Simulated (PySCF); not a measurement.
# Running PySCF for AtF

File input.py (PySCF 2.14):

```python
from pyscf import gto, dft

mol = gto.M(
    atom='At 0 0 0; F 0 0 1.938',
    basis='sbkjc',
    ecp={'At': 'sbkjc', 'F': 'sbkjc'},
    charge=0,
    spin=0,
    verbose=4,
)
mf = dft.RKS(mol, xc='camb3lyp')
mf.kernel()
mf.dip_moment()
print('orbital energies (hartree):', mf.mo_energy[..., max(0, mol.nelec[1]-3):mol.nelec[0]+3].round(4))
```

```bash
$ python input.py
```

Output (some set-up lines removed):

```
PySCF version 2.14.0

[INPUT] Symbol           X                Y                Z      unit          X                Y                Z       unit  Magmom
[INPUT]  1 At     0.000000000000   0.000000000000   0.000000000000 AA    0.000000000000   0.000000000000   0.000000000000 Bohr   0.0
[INPUT]  2 F      0.000000000000   0.000000000000   1.938000000000 AA    0.000000000000   0.000000000000   3.662289229407 Bohr   0.0

nuclear repulsion = 13.3796095640248
number of shells = 8
number of NR pGTOs = 36
number of NR cGTOs = 16
basis = sbkjc
ecp = {'At': 'sbkjc', 'F': 'sbkjc'}

******** <class 'pyscf.dft.rks.RKS'> ********
method = RKS
initial guess = minao
damping factor = 0
level_shift factor = 0
DIIS = <class 'pyscf.scf.diis.CDIIS'>
SCF conv_tol = 1e-09
SCF max_cycles = 50
XC functionals = camb3lyp

grids dens level: 3
Initial guess from minao.
tot grids = 38272
init E= -34.0938801065375
  HOMO = -0.0221840940946137  LUMO = 0.044979922659479  gap/eV = 1.82763
cycle= 1 E= -34.2176444282734  delta_E= -0.124  |g|= 2.17  |ddm|= 3.27
  HOMO = -0.315247003508606  LUMO = -0.230096207435418  gap/eV = 2.31707
cycle= 2 E= -34.2280068403343  delta_E= -0.0104  |g|= 1.94  |ddm|= 2.97
  HOMO = -0.339960727376196  LUMO = -0.112537711426505  gap/eV = 6.18850
cycle= 3 E= -35.2079605671433  delta_E= -0.98  |g|= 0.0913  |ddm|=  1.8
  HOMO = -0.334103799220178  LUMO = -0.0827773183847849  gap/eV = 6.83894
cycle= 4 E= -35.2102933913307  delta_E= -0.00233  |g|= 0.00925  |ddm|= 0.0983
  HOMO = -0.335657110295297  LUMO = -0.084871498819477  gap/eV = 6.82422
cycle= 5 E= -35.2103156760524  delta_E= -2.23e-05  |g|= 0.00391  |ddm|= 0.0132
  HOMO = -0.335386462340279  LUMO = -0.0844951369868969  gap/eV = 6.82710
cycle= 6 E= -35.2103187762869  delta_E= -3.1e-06  |g|= 0.000422  |ddm|= 0.00315
  HOMO = -0.335361406528447  LUMO = -0.0844421313610946  gap/eV = 6.82786
cycle= 7 E= -35.2103188117868  delta_E= -3.55e-08  |g|= 6.1e-06  |ddm|= 0.000352
  HOMO = -0.335363898802366  LUMO = -0.0844435326173922  gap/eV = 6.82789
cycle= 8 E= -35.2103188117964  delta_E= -9.65e-12  |g|= 2.95e-06  |ddm|= 1.21e-05
  HOMO = -0.335363547184772  LUMO = -0.0844435288292469  gap/eV = 6.82788
Extra cycle  E= -35.2103188117947  delta_E= 1.71e-12  |g|= 4.21e-06  |ddm|= 5.66e-06
converged SCF energy = -35.2103188117947
Dipole moment(X, Y, Z, Debye): -0.00000, -0.00000, -3.18679
orbital energies (hartree): [-0.4981 -0.3354 -0.3354 -0.0844  0.1665  0.1665]
```

In short: E(SCF) = -35.210319 Eh, 8 cycles, μz(SCF) = -3.19 D.

Wall time 1.2 s on one thread of a shared host.

Stability towards an unrestricted solution was not tested. The bond length is a typed value, not an optimised one.
